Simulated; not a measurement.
Saddle point of C2H7BFN, singlet (C₂H₇BFN ([CH3][CH2][B]([NH2])[F]) → BNHF ([NH][B][F]) + C₂H₆ (CC); bonds formed: C2–H5; bonds broken: B1–C2, N4–H5), PBE0-D4/def2-TZVP structure:

B1  (-0.439, 1.209, 0.020)
C2  (0.448, -0.309, 0.494)
C3  (-0.243, -1.507, -0.133)
N4  (0.407, 2.026, -0.606)
H5  (0.818, 0.669, -0.263)
F6  (-1.710, 1.071, 0.392)
H7  (1.541, -0.445, 0.489)
H8  (0.221, -0.168, 1.555)
H9  (0.002, -1.586, -1.194)
H10  (0.065, -2.436, 0.351)
H11  (-1.327, -1.427, -0.045)
H12  (0.215, 2.905, -1.061)
(Å)

Energies are electronic, without zero-point energy. Barriers and step energies count from the start structure reached by relaxing down the imaginary mode; all methods use the PBE0-D4 structures, on which another method's saddle can fall below an end. Program: an electronic-structure code. Basis: def2-TZVPP, with def2-QZVPP for the basis limit. Cores are frozen in the correlated methods. B3LYP uses VWN-RPA correlation. Extrapolation: Hartree–Fock as exp(−7.88 √X), correlation as X^−2.97.

```
      method  barrier (kcal/mol)  step energy (kcal/mol)
       SPW92               71.78                   52.14
      PBE-D4               75.18                   45.20
     BLYP-D4                   ?                   40.40
   r2SCAN-D4               79.64                   47.27
      B97M-V               83.05                   45.61
     PBE0-D4                   ?                   48.51
    B3LYP-D4               83.21                   43.61
  r2SCAN0-D4                   ?                   49.39
    BHLYP-D4               90.17                   47.18
CAM-B3LYP-D4               85.27                   45.83
     wB97X-V               85.05                   47.90
     wB97M-V               83.36                   46.33
      B2PLYP               83.73                   43.54
    PBE-QIDH               84.35                   49.30
  RPA on PBE               83.88                   44.61
          HF              100.95                   45.22
         MP2               82.31                   45.21
        CCSD               87.75                   46.20
     CCSD(T)               84.53                   45.78
```

Q: Fill in the withheld barriers. (An estimate is asked for; the value comes from the calculation.)

A: By the calculation: r2SCAN0-D4 83.57; PBE0-D4 81.14; BLYP-D4 78.63 kcal/mol. Each is the energy of the saddle less that of the start structure, by the same method.

For comparison, the barrier by CCSD(T) at an estimated basis limit (MP2 extrapolated from triple and quadruple zeta, plus CCSD(T) − MP2 in triple zeta) is 84.07 kcal/mol.

No T1 diagnostic of these runs exceeds 0.013.

Labels in which every atom is bracketed show which atoms are joined, not bond orders.

For scale, one of the runs: CCSD(T)/def2-TZVPP, 253 basis functions, launched by `dft run in.yaml --threads 4 --pin off --events-out ev --progress --plain --max-ram 9574MiB`. Hardware: 4 CPU threads of an Arm Neoverse V2, shared host. Wall time 2.6 min; peak host memory 6 GiB.
